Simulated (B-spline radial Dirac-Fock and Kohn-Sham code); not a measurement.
# Scattering functions of Cf⁹⁺

System: californium as Cf⁹⁺ in the configuration [Xe] 4f14 5d10 5f7 6s2 6p2.

Method: relativistic Hartree-Fock (Dirac-Fock) wave functions, averaged over the configuration. Computed with a B-spline atomic structure program. f₀ is the Fourier transform of the spherical electron density, S the Waller-Hartree incoherent function, and s = sin θ/λ.

```csv
s (Å⁻¹),f₀,S
0,89.000,0.000
0.05,88.453,0.547
0.1,86.866,2.066
0.15,84.385,4.254
0.2,81.222,6.754
0.25,77.617,9.283
0.3,73.796,11.685
0.35,69.950,13.921
0.4,66.220,16.013
0.45,62.694,18.005
0.5,59.417,19.935
0.6,53.649,23.667
0.7,48.829,27.220
0.8,44.778,30.552
0.9,41.320,33.667
1,38.317,36.585
1.1,35.655,39.303
1.2,33.252,41.797
1.4,29.004,46.072
1.6,25.337,49.543
1.8,22.216,52.501
2,19.653,55.155
2.5,15.443,60.987
3,13.161,65.846
3.5,11.480,69.652
4,9.905,72.531
5,7.252,76.548
6,5.672,79.313
```

f₀ starts at the number of electrons, 89, and has fallen to half at s ≈ 0.81 Å⁻¹. The sum of ⟨r²⟩ over the electrons is 29.92 bohr².
